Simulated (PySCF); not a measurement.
## How methods differ on the ionisation energy of Mt⁹⁴⁺

Mt⁹⁴⁺ [Ne] 3s2 3p3 [3p1/2^2 3p3/2^1, M_J = 3/2] → Mt⁹⁵⁺ [Ne] 3s2 3p2 [3p1/2^2, M_J = 0], as a difference of total energies. Computed with PySCF 2.14 in an uncontracted even-tempered set (17 s from 45 bohr⁻², ratio 2.4; 15 p from 59 bohr⁻², ratio 2.4; 4 d from 200 bohr⁻², ratio 2.6; 4 f from 290 bohr⁻², ratio 2.6), with the two-component X2C-1e Hamiltonian. Correlated levels: 1s2 frozen; the 44 highest virtual spinors dropped. "Screened" scales the spin-orbit matrix elements by Boettger's factors to mimic the two-electron term; Breit and QED terms are absent.

```
                    method  ionisation energy (eV)
           GHF (spin-free)                 15802.3
          GMP2 (spin-free)                 15803.1
 GHF (screened spin-orbit)                 15148.4
GMP2 (screened spin-orbit)                 15149.4
```

Breit and QED terms and the two-electron picture change are absent.

The spin-free rows relax to the high-spin LS determinant and lack the spin-orbit shift.

The labels give the starting determinants; with spin-orbit coupling the two ends relaxed to ⟨J²⟩ = 3.75, ⟨L²⟩ = 2.81, ⟨S²⟩ = 1.59 and ⟨J²⟩ = 0.00, ⟨L²⟩ = 1.43, ⟨S²⟩ = 1.43.

For comparison: 15100 ± 400 eV (theoretical estimate listed by NIST; NIST Atomic Spectra Database, ionization energies).
